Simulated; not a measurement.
Results of a calculation; reference values are marked as such.
Exchange energies: the exact (Fock) value of the Kohn-Sham orbitals and density-functional approximations, as 100 (|E| - |E exact|)/|E exact|, negative where the magnitude is too small. Species: Li [He] 2s1; Rb4+ [Ar] 3d10 4s2 4p3. Code: a radial shooting solver on a logarithmic mesh with Libxc functionals. Model: non-relativistic Kohn-Sham, exchange-only PBE, spin-polarised, spherical densities, point nucleus. Every spin shell is full or empty, so the densities are truly spherical. Functionals are evaluated on that one density, not self-consistently.

\begin{tabular}{lrr}
functional & Li & Rb4+ \\ \hline
exact (hartree) & -1.76643 & -96.4628 \\
LDA & -13.49 & -5.51 \\
revPBE & +0.34 & -0.21 \\
PW91 & -0.73 & +0.02 \\
PW86 & +0.75 & +0.03 \\
AM05 & -10.44 & -5.05 \\
SOGGA & -5.67 & -2.52 \\
B86b & -0.13 & +0.07 \\
APBE & +0.55 & +0.43 \\
TPSS & +0.49 & -0.11 \\
MS2 & +0.65 & -0.43 \\
Tao-Mo & +0.66 & -0.67 \\
TASK & -0.71 & -2.40 \\
MVS & +0.14 & +0.04 \\
\end{tabular}

Timing: of two timed runs behind this, the shorter took 0.07 s of wall time and the longer 0.16 s, on one thread (processor not recorded).
